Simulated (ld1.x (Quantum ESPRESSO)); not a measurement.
## Pseudopotential generation for americium (Am): PAW, PBE, scalar-relativistic.

* Element: Am
* Generator: ld1.x (Quantum ESPRESSO) 7.5
* Type: PAW
* Functional: PBE
* Relativity: scalar-relativistic
* Frozen core: [Xe] 4f14 5d10
* Valence charge: 17
* Reference configuration: 5f6.5 6s2 6p6 6d0.5 7s2 7p0
* Partial waves: 6s (bound): rcut 1.75, rcutus 2.30 bohr; 7s (bound): rcut 1.75, rcutus 2.30 bohr; 6p (bound): rcut 2.25, rcutus 2.85 bohr; 7p (bound, empty): rcut 2.25, rcutus 2.85 bohr; 6d (bound): rcut 2.80, rcutus 3.60 bohr; 6d channel at 0.9 Ry: rcut 2.80, rcutus 3.60 bohr; 5f (bound): rcut 0.30, rcutus 0.40 bohr; 5f channel at 0.45 Ry: rcut 0.30, rcutus 0.40 bohr
* Local potential: all-electron potential smoothed inside 0.40 bohr (lloc = -1)
* Core correction: Bessel-smoothed model core inside 0.30 bohr
* Augmentation charge: BG, radius 0.25 bohr

All-electron outer shells of the reference configuration (PBE, scalar-relativistic, ld1.x):

```tsv
shell	level (eV)	outermost node (bohr)	outermost maximum (bohr)
5p	-235.06	0.39	0.67
5d	-113.37	0.41	0.75
6s	-52.44	0.73	1.26
6p	-24.12	0.83	1.52
5f	-4.24	0.41	0.95
7s	-4.19	1.65	3.35
6d	-1.65	1.00	2.36
7p	-1.05	2.12	5.00
```

(1) Does the generator finish with these settings?

Answers

(1) No. ld1.x (Quantum ESPRESSO) 7.5 stopped with "compute_chi: chi too large beyond r_c": the function χ = (ε − T − V_loc)φ does not vanish beyond the cutoff radius. The 5f radius of 0.40 bohr lies inside the outermost node of the all-electron wave at 0.41 bohr.

Run time: the run behind this lasted 0.2 s of wall time on one thread (processor not recorded).
